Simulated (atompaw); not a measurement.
**Varying the PAW (atompaw) potential for Au**

Base potential:

atompaw 4.2.0.5 input, output lines left out:

```
Au 79
GGA-PBE loggrid 2001 logderivrange -8 5 326
6 6 5 4 0 0
6 0 1
6 1 0
0 0 0
c
c
c
c
v
v
c
c
c
v
v
c
c
v
c
2
2.10 2.00 1.45 1.70
n
n
y
0.4
n
custom polynom2 7 10 vanderbiltortho sinc
3 0.5 troulliermartins
1.45
2.10
1.40
2.10
2.10
1.80
```

All-electron outer shells of the reference configuration (PBE, non-relativistic, ld1.x):

```
shell  level (eV)  outermost node (bohr)  outermost maximum (bohr)
   4d     -330.12                   0.20                      0.41
   4f      -94.40                      –                      0.37
   5s      -84.49                   0.53                      0.93
   5p      -54.25                   0.54                      0.99
   5d       -8.07                   0.56                      1.20
   6s       -4.12                   1.24                      2.70
   6p       -0.82                   1.38                      3.93
```

Cutoffs, loose and tight: the cutoffs (Ry, on a coarse ladder) from which the occupation-weighted sum of valence levels, in a spherical-Bessel basis at the reference potential, stays within 10 and 1 mRy of its value at 400 Ry. They see the waves, projectors and local potential, not the compensation charge or the core. A dash means not determined.

A true bound ghost makes a file unfit for plane-wave use even where its test errors are small: the radial tests pick states by their node count and pass the ghost by.

```tsv
change	outcome	cutoff, loose	cutoff, tight	bound ghosts
base	generated	70 Ry	260 Ry	d
local potential troulliermartins scheme with l = 3 at 0.5 Ry, radius 0.90 bohr	failed: atompaw: The overlap operator has at least one negative eigenvalue!	–	–	–
local potential troulliermartins scheme with l = 3 at 0.5 Ry, radius 1.00 bohr	failed: atompaw: The overlap operator has at least one negative eigenvalue!	–	–	–
local potential troulliermartins scheme with l = 3 at 0.5 Ry, radius 1.18 bohr	generated	60 Ry	260 Ry	s, d
local potential troulliermartins scheme with l = 3 at 0.5 Ry, radius 1.24 bohr	generated	60 Ry	260 Ry	s, d
local potential troulliermartins scheme with l = 3 at 0.5 Ry, radius 1.56 bohr	generated	70 Ry	260 Ry	d
local potential troulliermartins scheme with l = 3 at 0.5 Ry, radius 1.66 bohr	generated	70 Ry	260 Ry	d
local potential troulliermartins scheme with l = 3 at 0.5 Ry, radius 1.76 bohr	generated	70 Ry	260 Ry	d
local potential troulliermartins scheme with l = 3 at 0.5 Ry, radius 1.88 bohr	generated	70 Ry	260 Ry	none
local potential troulliermartins scheme with l = 3 at 0.5 Ry, radius 2.06 bohr	generated	70 Ry	260 Ry	none
```

(1) What comes out with this change to the base: local potential troulliermartins scheme with l = 3 at 0.5 Ry, radius 1.42 bohr?

Results:

(1) outcome: generated; cutoff, loose: 70 Ry; cutoff, tight: 260 Ry; bound ghosts: d, s.

Reading the sweep of the r_vloc (base included, trends over the rows without a ghost): Bound ghosts are found at 1.18, 1.24, 1.42, 1.45, 1.56, 1.66, 1.76 bohr. The generation fails at 0.9, 1 bohr.

Cost: 11 timed runs behind this (2 unconverged or failed) lasted 0.5 to 0.97 s of wall time each (median 0.91 s), on one thread (processor not recorded).
